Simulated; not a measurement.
`BF` + `N#CO` → `BOC#N` + H–F at 500 K and 1 bar (ligand exchange at a B–F bond).

Calculated with an electronic-structure code (gas phase, PBE0-D4/def2-TZVP geometries, no zero-point term in ΔE). CBS: MP2 limit from def2 TZ/QZ plus the TZ coupled-cluster correction, frozen cores. This one scheme is used for every species. Each species was taken in one conformer, which may not be the lowest.

```tsv
species	CCSD(T)/CBS energy (Eh)	H − E (kJ/mol)	S (J/(mol·K))
`BF`	-125.82039	77.9	244.4
`N#CO`	-168.48100	78.6	266.9
`BOC#N`	-193.90056	118.5	310.8
H–F	-100.39570	39.4	188.7
```

H − E and S are ideal-gas, rigid-rotor, harmonic terms from PBE0-D4/def2-TZVP, for one conformer and one mirror image of each species. 1 Eh = 2625.50 kJ/mol, R = 8.31446 J/(mol·K).

**Question.** By hand: ΔE, ΔH, ΔS and ΔG.

**Answer.** ΔE = (-193.90056) + (-100.39570) − (-125.82039) − (-168.48100) = 0.00513 Eh = 13.5 kJ/mol. Δ(H − E) = 118.5 + 39.4 − 77.9 − 78.6 = 1.4, so ΔH = 14.9 kJ/mol. ΔS = 310.8 + 188.7 − 244.4 − 266.9 = -11.8 J/(mol·K). ΔG = 14.9 − 500 × (-11.8)/1000 = 20.8 kJ/mol.

**Question.** By hand: the equilibrium constant, and the temperature at which ΔG would vanish if ΔH and ΔS stayed fixed.

**Answer.** log₁₀ K = −ΔG/(RT ln 10) = -2.2. ΔH and −TΔS have one sign here, so there is no such temperature.

TΔS isn't small against ΔH here. A doubt of 5 kJ/mol in ΔE shifts log₁₀ K by 0.5 here. Other conformers and mirror images would add mixing entropy, several J/(mol·K) or more a flexible species. These are equilibria of isolated gas molecules and say nothing of rates. Largest T1 diagnostic: 0.016 (customary marks: 0.02 for closed shells, 0.045 for open ones).

ΔS is within the doubt of such terms, so its sign, and with it that verdict, could turn.

Wall-clock times of runs on species here (2 to 6 atoms): PBE0-D4/def2-TZVP relaxation (4 runs), 0.76 to 18 s each; PBE0-D4/def2-TZVP vibrational analysis (4 runs), 1.2 to 47 s each. They ran on 2 threads of AMD EPYC 7R13 or Arm Neoverse V1 (where recorded). Some hosts were shared with other jobs. The program was a development build.
